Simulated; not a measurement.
Calculated with an electronic-structure code (gas phase, PBE0-D4/def2-TZVP geometries, no zero-point term in ΔE). CBS: MP2 limit from def2 TZ/QZ plus the TZ coupled-cluster correction, frozen cores. This one scheme is used for every species. DFT in def2-TZVPP. B3LYP here is the variant with VWN-RPA as its local correlation; programs differ in this. For Se outer-core shells are correlated without core-valence functions, which leaves a few kJ/mol of doubt a bond. Scalar relativity is left out up to krypton. One conformer a species, not always the lowest.

`CBNC=[Se]` + `CC=O` → `CBC(C)=O` + `NC=[Se]`  (formal exchange of groups at a B–N bond)

```
             level  ΔE (kJ/mol)  difference from CCSD(T)/CBS
            PBE-D4        105.2                        -16.1
         r2SCAN-D4        108.4                        -12.9
           PBE0-D4        112.8                         -8.5
           ωB97X-V        113.6                         -7.7
           ωB97M-V        115.4                         -5.9
            B2PLYP        118.2                         -3.1
               PBE        104.6                        -16.7
              PBE0        112.2                         -9.1
             B3LYP        114.1                         -7.2
     HF/def2-TZVPP        124.7                          3.4
    MP2/def2-TZVPP        125.8                          4.5
SCS-MP2/def2-TZVPP        126.1                          4.8
CCSD(T)/def2-TZVPP        124.0                          2.7
     HF/def2-QZVPP        124.8                          3.5
    MP2/def2-QZVPP        124.3                          3.0
     MP2/CBS(def2)        123.1                          1.8
       CCSD(T)/CBS        121.3                            0
```

Largest T1 diagnostic among the species: 0.017.

From PBE to PBE0 (25 % exact exchange), in def2-TZVPP and without D4, ΔE moves by +7.7 kJ/mol.

CCSD(T)/CBS has its own doubt, a few kJ/mol and more with outer-core shells, so smaller differences from it don't rank the levels.

Wall-clock times of runs on species here (6 to 12 atoms): PBE-D4/def2-TZVPP single point (4 runs), 0.8 to 3.7 s each; r2SCAN-D4/def2-TZVPP single point (4 runs), 1.6 to 7 s each; wB97X-V/def2-TZVPP single point (4 runs), 2 to 11 s each; wB97M-V/def2-TZVPP single point (4 runs), 2.9 to 17 s each; MP2/def2-QZVPP single point (3 runs), 12 to 36 s each; CCSD(T)/def2-TZVPP single point (4 runs), 8.5 s to 3.8 min each. They ran on 2 to 4 threads of various Arm Neoverse processors. The hosts were shared with other jobs. The program was a development build.
